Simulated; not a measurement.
Input (r2SCAN0/def2-TZVPD):

Input:
```yaml
crystal:
  periodic: [false, false, false]
  atoms:
    - {symbol: V, position_ang: [-0.05181112, 0.01087036, -0.03127646]}
    - {symbol: O, position_ang: [-1.23871024, -1.12010977, -0.12892581]}
    - {symbol: O, position_ang: [-0.29708743, 1.44233169, -0.79817867]}
    - {symbol: F, position_ang: [1.49755967, -0.31419930, 0.90402161]}
basis:
  gaussian:
    orbitals: def2-TZVPD
hamiltonian:
  xc: {name: r2SCAN0}
total_charge: -1
magnetization: {spin_polarized: true, initial_magnetization: 1}
output: {forces: true}
```

Output:

```
Functional definition: r2SCAN0
integrals: 0.09 GiB planned
1072 factors; their error is unknown
mean field: 1.08 GiB planned
mean field evaluation 1: about -32489.6137 eV, gradient 5.5e1 eV
mean field evaluation 2: about -32054.4348 eV, gradient 3.8e2 eV
mean field evaluation 4: about -32499.0612 eV, gradient 2.3e1 eV
mean field evaluation 8: about -32500.5718 eV, gradient 3.9e-1 eV
mean field evaluation 16: about -32500.7206 eV, gradient 8.0e-3 eV
mean field evaluation 32: about -32500.3282 eV, gradient 4.3e0 eV
mean field -32500.72059644 eV, -1194.3794521397 hartree, gradient 2.9e-5 eV, S^2 0.771729; 1 other end points of the search recorded, 0 dependent functions left out
the calculation of the forces begins
reference -32500.72061818 eV, -1194.3794529384 hartree; 25, 24 occupied and 143, 144 virtual orbitals, 1072 factors
Total energy: -32500.72061818 eV, -1194.3794529384 hartree
Atom 0 at    -0.051811     0.010870    -0.031276 Å, force    -0.375712     0.078827    -0.226803 eV/Å
Atom 1 at    -1.238710    -1.120110    -0.128926 Å, force     0.523944     0.460826     0.060341 eV/Å
Atom 2 at    -0.297087     1.442332    -0.798179 Å, force     0.134498    -0.598972     0.337136 eV/Å
Atom 3 at     1.497560    -0.314199     0.904022 Å, force    -0.282730     0.059319    -0.170674 eV/Å
Dipole moment:     0.343404    -0.072049     0.207300 e Å
```

The spin state was set by rule; other spins were not relaxed.
